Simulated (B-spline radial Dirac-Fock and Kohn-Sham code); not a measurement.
**Fl: scattering cross sections and density moments**

System: the free flerovium atom, [Rn] 5f14 6d10 7s2 7p2 (predicted ground configuration).

Input of the calculation (task.json; shells as n, l, electrons):

```json
{"items": [{
  "Z": 114,
  "q": 0,
  "cfg": [[1, 0, 2], [2, 0, 2], [2, 1, 6], [3, 0, 2], [3, 1, 6], [3, 2, 10], [4, 0, 2], [4, 1, 6], [4, 2, 10], [4, 3, 14], [5, 0, 2], [5, 1, 6], [5, 2, 10], [5, 3, 14], [6, 0, 2], [6, 1, 6], [6, 2, 10], [7, 0, 2], [7, 1, 2]],
  "A": 290,
  "rrms": 6.1036,
  "do": ["scatter"],
  "s": [0.0, 0.05, 0.1, 0.15, 0.2, 0.25, 0.3, 0.35, 0.4, 0.45, 0.5, 0.6, 0.7, 0.8, 0.9, 1.0, 1.1, 1.2, 1.4, 1.6, 1.8, 2.0, 2.5, 3.0, 3.5, 4.0, 5.0, 6.0],
  "pz": [0, 0.1, 0.2, 0.3, 0.4, 0.5, 0.6, 0.8, 1.0, 1.2, 1.4, 1.6, 1.8, 2.0, 2.5, 3.0, 4.0, 5.0, 7.0, 10.0, 15.0, 20.0, 30.0, 40.0, 60.0, 100.0],
  "hv_scatter": [1000, 2000, 5000, 8047.8, 10000, 17479.3, 20000, 30000, 50000, 100000, 200000, 500000, 1000000]
}]}
```

Command: `python xray_run.py task.json out`

Ground-state iterations (step, energy in Ha, error):

```
  1 -49706.42528446 9.38e+00
  2 -49714.93452943 5.78e-01
  3 -49715.81056188 1.95e-01
  4 -49715.85019536 8.24e-02
  5 -49715.85560698 1.46e-02
  6 -49715.85604165 1.92e-03
  7 -49715.85605779 1.86e-04
  8 -49715.85605810 3.99e-05
  9 -49715.85605814 1.87e-05
 10 -49715.85605814 1.94e-06
 11 -49715.85605814 1.72e-07
```

The computed values come from a radial B-spline solver: configuration-average Dirac-Fock orbitals.

- Sum of ⟨r⟩: 64.63 bohr
- Sum of ⟨r²⟩: 94.18 bohr²
- Sum of ⟨1/r⟩: 1220.6 per bohr
- Langevin diamagnetic susceptibility: -74.6 × 10⁻⁶ cm³/mol
- Lamb shielding (α²/3)Σ⟨1/r⟩: 21670 ppm

Coherent scattering is the Thomson cross section weighted by f₀², without anomalous dispersion; incoherent scattering is Klein-Nishina weighted by S. The Lamb formula is the non-relativistic shielding expression. Electron correlation is left out.

```csv
hν (keV),coherent (b),incoherent (b),incoherent per electron (b)
1,8340,1.485,0.0130
2,7677,4.035,0.0354
5,5604,10.91,0.0957
8.0478,4154,16.53,0.145
10,3501,19.52,0.171
17.4793,2050,28.01,0.246
20,1770,30.16,0.265
30,1081,36.30,0.318
50,527.4,42.09,0.369
100,179.6,45.06,0.395
200,56.10,41.61,0.365
500,10.92,31.71,0.278
1000,3.013,23.67,0.208
```

Incoherent scattering overtakes coherent scattering between 200 and 500 keV.
